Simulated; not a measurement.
Values are calculated unless marked as measured or tabulated.
Ac30+, 59 electrons, occupied as [Kr] 4d10 4f13 (the NIST ground configuration).

Level of theory: Dirac Kohn-Sham, LB94 model potential, spin-unpolarised, spherical densities, finite nucleus; open shells fill j = l - 1/2 first; Fermi nuclear charge, rms radius 5.6697 fm (a radial shooting solver on a logarithmic mesh with Libxc functionals).

Energy parts (eV):
| part | energy |
|---|---|
| kinetic | 833100.09 |
| electron-nucleus | -1716514.19 |
| Hartree | 204774.42 |
(The LB94 potential has no energy functional, so no total or exchange-correlation energy is given.)

Orbitals (lengths in bohr, moments of r in powers of bohr; r(max) is where P^2 peaks; r(90%) holds 90 % of the orbital's charge):
orbital,occ.,eigenvalue (eV),r(max),<r>,<1/r>,r(90%)
1s1/2,2,-108011.1,0.008610,0.01432,115.7,0.0264
2s1/2,2,-20677.73,0.05098,0.05934,29.08,0.0936
2p1/2,2,-19985.08,0.03662,0.04819,29.09,0.0812
2p3/2,4,-16708.27,0.04520,0.05801,21.98,0.0943
3s1/2,2,-5819.342,0.1436,0.1542,10.63,0.227
3p1/2,2,-5498.040,0.1330,0.1449,10.56,0.219
3p3/2,4,-4747.683,0.1501,0.1625,8.684,0.243
3d3/2,4,-4223.208,0.1156,0.1403,8.593,0.218
3d5/2,6,-4067.710,0.1202,0.1456,8.201,0.225
4s1/2,2,-2073.619,0.3189,0.3341,4.589,0.478
4p1/2,2,-1929.114,0.3147,0.3321,4.496,0.481
4p3/2,4,-1732.129,0.3477,0.3661,3.849,0.527
4d3/2,4,-1496.707,0.3350,0.3615,3.690,0.534
4d5/2,6,-1459.239,0.3445,0.3715,3.555,0.547
4f5/2,6,-1151.864,0.2911,0.3553,3.324,0.546
4f7/2,7,-1141.846,0.2953,0.3599,3.274,0.552

The highest occupied level is 4f7/2 at -1141.8 eV. For comparison, the ionisation energy in NIST's Atomic Spectra Database is 1100 eV (theoretical). In exact Kohn-Sham theory the highest level is minus the ionisation energy, but local and semilocal functionals leave it too shallow, through self-interaction and a potential that decays too fast; potentials with the right tail come closer. Summed over all electrons, <r^2> = 5.086 bohr^2, which gives a Langevin (diamagnetic) susceptibility term of -4.03 x 10^-6 cm^3/mol.

Beside tabulated values, note that spin-unpolarised runs miss the spin-polarisation part of the exchange energy of open shells.

The run behind this needed 0.13 s (wall time) on one thread (processor not recorded).
